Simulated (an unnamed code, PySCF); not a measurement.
C4H6BFO, SMILES CB1CO/C1=C\F. Atoms are numbered in the order given.

```xyz
13

C     -2.1631    -1.3115    -0.7201
B     -1.1850    -0.2294    -0.1875
C     -1.2777     1.2675     0.3749
O      0.1847     1.2716     0.5334
C      0.3302    -0.0197     0.0574
C      1.4780    -0.7075    -0.0792
F      2.6748    -0.2140     0.2393
H     -2.6694    -0.9322    -1.6274
H     -2.9709    -1.4962     0.0107
H     -1.6871    -2.2717    -0.9689
H     -1.7775     1.4260     1.3467
H     -1.5991     2.0642    -0.3186
H      1.5057    -1.7295    -0.4651
```
Charge 0, spin multiplicity 1.

Geometry: B3LYP-D3(BJ)/def2-SVP. The structure was generated by enumeration; whether it is a known compound was not checked.

Two levels are set side by side: PBE-D3(BJ)/def2-SVP (unnamed code) and B3LYP-D3(BJ)/def2-SVP (unnamed code). Each level has its own optimised geometry; the coordinates shown are those of the second. Frequencies come from the Hessian of PySCF at each geometry. Differences are taken from unrounded values.

```tsv
quantity	B3LYP-D3(BJ)	PBE-D3(BJ)	PBE-D3(BJ) minus B3LYP-D3(BJ)
mean bond length (Å)	1.296	1.303	0.007
bond C1–B2 (Å)	1.553	1.556	0.003
bond B2–C3 (Å)	1.602	1.605	0.003
bond B2–C5 (Å)	1.549	1.550	0.001
bond C3–O4 (Å)	1.471	1.479	0.008
bond O4–C5 (Å)	1.384	1.389	0.005
bond C5–C6 (Å)	1.345	1.358	0.013
bond C6–F7 (Å)	1.333	1.339	0.006
bond C1–H8 (Å)	1.106	1.113	0.007
bond C1–H9 (Å)	1.105	1.112	0.007
bond C1–H10 (Å)	1.100	1.107	0.007
bond C3–H11 (Å)	1.104	1.112	0.008
bond C3–H12 (Å)	1.104	1.112	0.008
bond C6–H13 (Å)	1.093	1.102	0.009
highest harmonic wavenumber (cm⁻¹)	3213	3137	-76
mean harmonic wavenumber (cm⁻¹)	1270	1236	-34
zero-point energy (kcal/mol)	59.92	58.29	-1.62
```

GGA bonds tend to be longer and softer than those of functionals with exact exchange. Differences between two approximate levels are no errors against the true value.
